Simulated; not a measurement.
Reactions of AlH$_{7}$OSiSn, SMILES `[AlH2][O][SnH2][SiH3]`.

Calculated with an electronic-structure code (gas phase, PBE0-D4/def2-TZVP geometries, no zero-point term in ΔE). CCSD(T)/CBS adds triple-zeta CCSD(T) − MP2 to the extrapolated MP2 energy (def2 sets, frozen cores). This one scheme is used for every species, atoms too. No spin–orbit coupling; open shells (•) take unrestricted orbitals. Spin–orbit coupling would lower the free atoms: a little for Al, O, Si; strongly for Sn. Elements past krypton have def2 core potentials. Bonds to Br, Ga, Sb, Sn are less sure, by a few kJ/mol each and by 10 to 20 or more in all where they break to atoms, as the def2 sets lack core-valence functions. Scalar relativity is left out up to krypton. One conformer a species, not always the lowest.

```csv
reaction,HF/CBS(def2) (kcal/mol),CCSD(T)/CBS(def2) (kcal/mol)
`[AlH2][O][SnH2][SiH3]` + `[CH3][GaH2]` → `[CH3][SnH2][O][AlH2]` + `[SiH3][GaH2]`,1.8,2.8
`[AlH2][O][SnH2][SiH3]` + `O[SiH2][SiH3]` → `[SiH3][SnH2][SiH3]` + `O[SiH2][O][AlH2]`,-37.6,-34.2
`[AlH2][O][SnH2][SiH3]` → `[OH][Al]([SiH3])[SnH3]`,4.9,1.5
`[AlH2][O][SnH2][SiH3]` → Al• + 7 H• + O• + Si• + Sn•,542.7,744.3
`[AlH2][O][SnH2][SiH3]` + `[CH3][SbH][NH2]` → `[NH2][SbH][SiH3]` + `[CH3][SnH2][O][AlH2]`,-1.9,-1.6
`[AlH2][O][SnH2][SiH3]` + `N[SiH3]` → `[SiH3][NH][SnH2][SiH3]` + `[OH][AlH2]`,8.5,5.5
`[AlH2][O][SnH2][SiH3]` + `CC1CC1` → `[SiH3]C1CC1` + `[CH3][SnH2][O][AlH2]`,0.0,-0.2
`[AlH2][O][SnH2][SiH3]` + `C[SiH](O)Br` → `[CH3][SnH2][SiH3]` + `O[SiH](Br)[O][AlH2]`,-22.4,-19.8
```

Largest T1 diagnostic: 0.018, for Al•.

Wall times of runs on species here (5 to 13 atoms): PBE0-D4/def2-TZVP relaxation (18 runs), 2.9 s to 4.9 min each; PBE0-D4/def2-TZVP vibrational analysis (14 runs), 15 s to 4.4 min each. They ran on 2 to 4 threads of various AMD EPYC, Arm Neoverse and Intel Xeon processors (where recorded). Some hosts were shared, and the program was a development build.
